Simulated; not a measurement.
Results of a calculation; reference values are marked as such.
Question: The astatine anion At-, [Rn], held by a Watson sphere: a shell of charge +1 at radius R that stands for the Madelung well of a crystal (potential energy -1/R inside, -1/r outside, in hartree with lengths in bohr). Level of theory: scalar-relativistic Kohn-Sham, r2SCAN, spin-unpolarised, spherical densities, finite nucleus; meta-GGA in the generalised Kohn-Sham scheme; Fermi nuclear charge, rms radius of each element as measured or else 0.836 A^(1/3) + 0.57 fm (a radial shooting solver on a logarithmic mesh with Libxc functionals).

| R (bohr) | e(5d) (eV) | e(6s) (eV) | e(6p) (eV) | <r> 6p (bohr) | sum of <r^2> (bohr^2) | X-ray form factor at sin(theta)/lambda = 0.2 1/angstrom |
|---|---|---|---|---|---|---|
| 2.92 | -39.847 | -19.849 | -7.280 | 2.655 | 85.48 | 71.500 |
| 3.16 | -39.628 | -19.553 | -7.057 | 2.682 | 86.60 | 71.483 |
| 3.35 | -39.464 | -19.332 | -6.875 | 2.702 | 87.43 | 71.474 |
| 3.57 | -39.279 | -19.091 | -6.662 | 2.722 | 88.30 | 71.468 |
| 4.83 | -38.275 | -17.917 | -5.512 | 2.799 | 91.84 | 71.465 |
| 5.2 | -38.004 | -17.627 | -5.217 | 2.811 | 92.48 | 71.467 |

Estimate the row for R = 4.41 bohr.

Answer: e(5d) (eV) -38.598; e(6s) (eV) -18.274; e(6p) (eV) -5.873; <r> 6p (bohr) 2.780; sum of <r^2> (bohr^2) 90.92; X-ray form factor at sin(theta)/lambda = 0.2 1/angstrom 71.463.

Time and hardware: 7 timed runs behind this took 0.17 to 0.18 s of wall time each (median 0.17 s), on one thread (processor not recorded).
